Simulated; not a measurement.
Reactions of H4OSeSi (`O[SiH2][SeH]`).

Gas-phase electronic energies from the program, PBE0-D4/def2-TZVP geometries. CCSD(T)/CBS adds triple-zeta CCSD(T) − MP2 to the extrapolated MP2 energy (def2 sets, frozen cores). This one scheme is used for every species. Functionals use def2-TZVPP. def2 core potentials past Kr. For Br, Se, Te outer-core shells are correlated without core-valence functions, which leaves a few kJ/mol of doubt a bond. Scalar relativity is left out up to krypton. One conformer a species, not always the lowest.

```tsv
reaction	CCSD(T)/CBS(def2) (kcal/mol)
`O[SiH2][SeH]` + H₂Te → `[SeH][SiH2][TeH]` + H₂O	6.6
`O[SiH2][SeH]` + `[SiH3]Br` → `[SeH][SiH2]Br` + silanol	?
`O[SiH2][SeH]` + `COCCO` → `OC[SeH]` + `COC[SiH2]O`	26.9
`O[SiH2][SeH]` + `BCC1CC=N1` → `[SeH]C1CC=N1` + `BC[SiH2]O`	?
`O[SiH2][SeH]` + `N[SiH](O)O` → `O[SiH2]N[SiH](O)O` + H₂Se	-2.9
`O[SiH2][SeH]` + H₂S → `S[SiH2][SeH]` + H₂O	8.0
`O[SiH2][SeH]` + `N=[C]([AlH2])[SiH3]` → `N=C([SiH3])[SeH]` + `O[SiH2][AlH2]`	20.9
`O[SiH2][SeH]` + `COC=N` → `N=COC[SeH]` + silanol	32.1
`O[SiH2][SeH]` + `[NH2][ZnH]` → `O[SiH2][NH][ZnH]` + H₂Se	-5.2
`O[SiH2][SeH]` + PH₃ → `P[SeH]` + silanol	?
```

Task: Fill in the missing values. (An estimate is asked.)

Result: Computed: `O[SiH2][SeH]` + `[SiH3]Br` → `[SeH][SiH2]Br` + silanol: +1.6 kcal/mol; `O[SiH2][SeH]` + `BCC1CC=N1` → `[SeH]C1CC=N1` + `BC[SiH2]O`: +14.2 kcal/mol; `O[SiH2][SeH]` + PH₃ → `P[SeH]` + silanol: +13.4 kcal/mol.

Largest T1 diagnostic: 0.016, for `[NH2][ZnH]`.

Wall-clock times of runs on species here (3 to 14 atoms): PBE0-D4/def2-TZVPP single point (27 runs), 0.2 to 4.9 s each on 2 to 4 threads, plus one NVIDIA H100 GPU for one of the runs; PBE0-D4/def2-TZVP vibrational analysis (22 runs), 0.8 s to 2.7 min each on 2 to 4 threads, plus one NVIDIA H100 GPU for one of the runs. They ran on various AMD EPYC, Arm Neoverse and Intel Xeon processors (where recorded). Some hosts and some GPUs were shared with other jobs. The program was a development build.
